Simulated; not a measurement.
`C[SiH2]NCF` + `C[SeH]` → `C[SiH2][Se]C` + `NCF`  (ligand exchange at the Si–N bond)

Computed with an electronic-structure code on PBE0-D4/def2-TZVP structures; ΔE is electronic, products minus reactants. CCSD(T)/CBS adds triple-zeta CCSD(T) − MP2 to the extrapolated MP2 energy (def2 sets, frozen cores). DFT in def2-TZVPP. For Se outer-core shells are correlated without core-valence functions, which leaves a few kJ/mol of doubt a bond. Scalar relativity is left out up to krypton. Each species was taken in one conformer, which may not be the lowest.

```tsv
species	PBE0-D4 energy (Eh)
`C[SiH2]NCF`	-524.87954
`C[SeH]`	-2441.74215
`C[SiH2][Se]C`	-2771.64579
`NCF`	-194.98592
```

Q: Work out ΔE.

A: ΔE = (-2771.64579) + (-194.98592) − (-524.87954) − (-2441.74215) = -0.01002 Eh = -26.3 kJ/mol. CCSD(T)/CBS gives -21.1 kJ/mol.

Largest T1 diagnostic among the species: 0.011.

In def2-TZVPP, CCSD(T) changes the Hartree–Fock value by −5.1 kJ/mol (the triples alone add −1.8 kJ/mol) and MP2 changes it by −9.0 kJ/mol.

Wall-clock times of runs on species here (6 to 13 atoms): PBE0-D4/def2-TZVPP single point (4 runs), 1.1 to 3.6 s each; PBE0-D4/def2-TZVP vibrational analysis (3 runs), 32 s to 2.3 min each. They ran on 2 to 4 threads of Arm Neoverse V1 or Arm Neoverse V2 (where recorded). Some hosts were shared, and the program was a development build.
